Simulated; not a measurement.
Results of a calculation; reference values are marked as such.
Db, configuration [Rn] 5f14 6d3 7s2. Level of theory: scalar-relativistic Kohn-Sham, PBEsol, spin-polarised, spherical densities, finite nucleus; open shells are filled with parallel spins first (spin-orbit coupling, left out, can overturn this in heavy ions); Fermi nuclear charge, rms radius 5.96 fm (estimated from 0.836 A^(1/3) + 0.57 fm); hard spherical wall at 8 bohr (a radial shooting solver on a logarithmic mesh with Libxc functionals).

Unscreened Slater integrals over Kohn-Sham orbitals (cm^-1). They are taken over the spin-up orbitals. Empty in this configuration: 7p.

| integral | value |
|---|---|
| F0(6d,6d) | 80683 |
| F2(6d,6d) | 40997 |
| F4(6d,6d) | 26639 |
| F0(6d,7s) | 70612 |
| G2(6d,7s) | 28954 |
| F0(6d,5f) | 104460 |
| F2(6d,5f) | 27558 |
| F4(6d,5f) | 13294 |
| G1(6d,5f) | 11634 |
| G3(6d,5f) | 9258.8 |
| G5(6d,5f) | 7124.9 |
| F0(6d,6p) | 98408 |
| F2(6d,6p) | 43204 |
| G1(6d,6p) | 45438 |
| G3(6d,6p) | 28169 |
| F0(6d,7p) | 56043 |
| F2(6d,7p) | 22239 |
| G1(6d,7p) | 16353 |
| G3(6d,7p) | 11591 |
| F0(7s,7s) | 64958 |
| F0(7s,5f) | 82945 |
| G3(7s,5f) | 3568.6 |
| F0(7s,6p) | 79693 |
| G1(7s,6p) | 8543.3 |
| F0(7s,7p) | 53828 |
| G1(7s,7p) | 29086 |
| F0(5f,5f) | 220940 |
| F2(5f,5f) | 110460 |
| F4(5f,5f) | 72649 |
| F6(5f,5f) | 53576 |
| F0(5f,6p) | 161970 |
| F2(5f,6p) | 67045 |
| G2(5f,6p) | 38233 |
| G4(5f,6p) | 29005 |
| F0(5f,7p) | 61401 |
| F2(5f,7p) | 7829.9 |
| G2(5f,7p) | 1894.1 |
| G4(5f,7p) | 1673.9 |
| F0(6p,6p) | 139240 |
| F2(6p,6p) | 75980 |
| F0(6p,7p) | 59816 |
| F2(6p,7p) | 12848 |
| G0(6p,7p) | 2128.1 |
| G2(6p,7p) | 2902.9 |
| F0(7p,7p) | 48165 |
| F2(7p,7p) | 27330 |

Derived for the open shells (J is the average intra-shell exchange parameter used in DFT+U). 6d: Racah B = F2/49 - 5 F4/441 = 534.6 cm^-1, C = 35 F4/441 = 2114 cm^-1, C/B = 3.95, F4/F2 = 0.650, J = (F2 + F4)/14 = 4831 cm^-1.

Timing: the run behind this took 0.36 s of wall time on one thread (processor not recorded).
